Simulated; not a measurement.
The numbers below are computed, except where a source is named.
S IV, configuration [Ne] 3s2 3p1 (the NIST ground configuration). Level of theory: scalar-relativistic Kohn-Sham, PBEsol, spin-unpolarised, spherical densities, finite nucleus; Fermi nuclear charge, rms radius 3.2611 fm (a radial shooting solver on a logarithmic mesh with Libxc functionals).

Unscreened Slater integrals over Kohn-Sham orbitals (hartree). Empty in this configuration: 3d.

\begin{tabular}{lr}
integral & value \\ \hline
F0(3p,3p) & 0.54223 \\
F2(3p,3p) & 0.27791 \\
F0(3p,3s) & 0.56515 \\
G1(3p,3s) & 0.37901 \\
F0(3p,2p) & 0.73208 \\
F2(3p,2p) & 0.13454 \\
G0(3p,2p) & 0.055535 \\
G2(3p,2p) & 0.055590 \\
F0(3p,2s) & 0.72268 \\
G1(3p,2s) & 0.042833 \\
F0(3p,3d) & 0.49210 \\
F2(3p,3d) & 0.24415 \\
G1(3p,3d) & 0.30656 \\
G3(3p,3d) & 0.18730 \\
F0(3s,3s) & 0.59162 \\
F0(3s,2p) & 0.78186 \\
G1(3s,2p) & 0.062438 \\
F0(3s,2s) & 0.77445 \\
G0(3s,2s) & 0.049810 \\
F0(3s,3d) & 0.50990 \\
G2(3s,3d) & 0.23357 \\
F0(2p,2p) & 2.0807 \\
F2(2p,2p) & 0.96273 \\
F0(2p,2s) & 1.9684 \\
G1(2p,2s) & 1.1661 \\
F0(2p,3d) & 0.60763 \\
F2(2p,3d) & 0.089729 \\
G1(2p,3d) & 0.054158 \\
G3(2p,3d) & 0.030403 \\
F0(2s,2s) & 1.8944 \\
F0(2s,3d) & 0.60708 \\
G2(2s,3d) & 0.043945 \\
F0(3d,3d) & 0.45438 \\
F2(3d,3d) & 0.22575 \\
F4(3d,3d) & 0.14403 \\
\end{tabular}

Derived for the open shells (J is the average intra-shell exchange parameter used in DFT+U). 3p: J = F2/5 = 0.05558 hartree.

Cost: the calculation behind this took 0.07 s on one thread (processor not recorded).
